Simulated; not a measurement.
Question: Successive ionisation energies (eV) of one element, from differences of total energies of ions in their ground configurations, starting at charge 88: 29879, 30478, 30943, 31399, 36124, 36608, 143999, 146061. Method: scalar-relativistic Kohn-Sham, PBE, spin-polarised, spherical densities, finite nucleus; open shells are filled with parallel spins first (spin-orbit coupling, left out, can overturn this in heavy ions); Fermi nuclear charge, rms radius 5.8153 fm; computed with a radial shooting solver on a logarithmic mesh with Libxc functionals. Which element is it?

Answer: Curium (Z = 96). The first species listed is Cm88+ in [He] 2s2 2p4, the last Cm95+ in 1s1.

Run times: 8 timed runs behind this took 0.03 to 0.07 s of wall time each (median 0.06 s), on one thread (processor not recorded).
